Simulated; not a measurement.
Reactions of `C[Se][SiH2]N`.

Gas-phase electronic energies from the program, PBE0-D4/def2-TZVP geometries. CCSD(T)/CBS adds triple-zeta CCSD(T) − MP2 to the extrapolated MP2 energy (def2 sets, frozen cores). This one scheme is used for every species. Double bonds are as drawn, so ΔE can hold a change between cis and trans. Functionals use def2-TZVPP. For Br, Ge, Se outer-core shells are correlated without core-valence functions, which leaves a few kJ/mol of doubt a bond. Scalar relativity is left out up to krypton. Each species was taken in one conformer, which may not be the lowest.

```
                                                               reaction  MP2/CBS(def2) (eV)  HF/CBS(def2) (eV)  PBE0-D4 (eV)  PBE-D4 (eV)  CCSD(T)/CBS(def2) (eV)
            `C[Se][SiH2]N` + `C/N=C\CCl` → `C[Se][SiH2]Cl` + `C/N=C\CN`               -0.37              -0.40         -0.40        -0.37                   -0.37
              `C[Se][SiH2]N` + `COC1=CC1` → `CO[SiH2][Se]C` + `NC1=CC1`               -0.60              -0.60         -0.59        -0.57                   -0.57
           `C[Se][SiH2]N` + `[OH][AlH2]` → `C[Se][AlH][OH]` + `N[SiH3]`               -0.48              -0.56         -0.47        -0.45                   -0.49
`C[Se][SiH2]N` + `[NH2][GeH2][OH]` → `N[SiH2][O][GeH2][NH2]` + `C[SeH]`               -0.60              -0.84         -0.56        -0.51                   -0.64
      `C[Se][SiH2]N` + `[CH3][AlH][Br]` → `C[Se][AlH][Br]` + `C[SiH2]N`               -0.50              -0.53         -0.48        -0.45                   -0.50
                         `C[Se][SiH2]N` + `BO` → `BO[SiH2]N` + `C[SeH]`               -0.30              -0.62         -0.24        -0.19                   -0.34
                            `C[Se][SiH2]N` + CH₄ → `C[SiH2][Se]C` + NH₃                0.61               0.69          0.56         0.55                    0.58
                                   `C[Se][SiH2]N` → `C[SeH]` + `N[SiH]`                2.58               2.19          2.43         2.29                    2.36
                                      `C[Se][SiH2]N` → `C[SiH](N)[SeH]`               -0.55              -0.54         -0.56        -0.52                   -0.55
                                       `C[Se][SiH2]N` → `CN[SiH2][SeH]`                0.37               0.24          0.29         0.30                    0.32
```

Largest T1 diagnostic: 0.015, for `N[SiH]`.

Wall times of runs on species here (4 to 13 atoms): PBE-D4/def2-TZVPP single point (24 runs), 0.3 to 3.3 s each on 2 to 4 threads, plus one NVIDIA H100 GPU for 2 of the runs; PBE0-D4/def2-TZVPP single point (24 runs), 0.25 to 4 s each on 2 to 4 threads, plus one NVIDIA H100 GPU for 2 of the runs; PBE0-D4/def2-TZVP relaxation (24 runs), 0.85 to 99 s each on 2 to 4 threads, plus one NVIDIA H100 GPU for 2 of the runs; CCSD(T)/def2-TZVPP single point (24 runs), 0.55 s to 3.3 min each on 2 to 4 threads, plus one NVIDIA H100 GPU for 3 of the runs; PBE0-D4/def2-TZVP vibrational analysis (17 runs), 1.7 s to 2.4 min each on 2 to 4 threads. They ran on various AMD EPYC, Arm Neoverse and Intel Xeon processors (where recorded). Some hosts and some GPUs were shared, and the program was a development build.
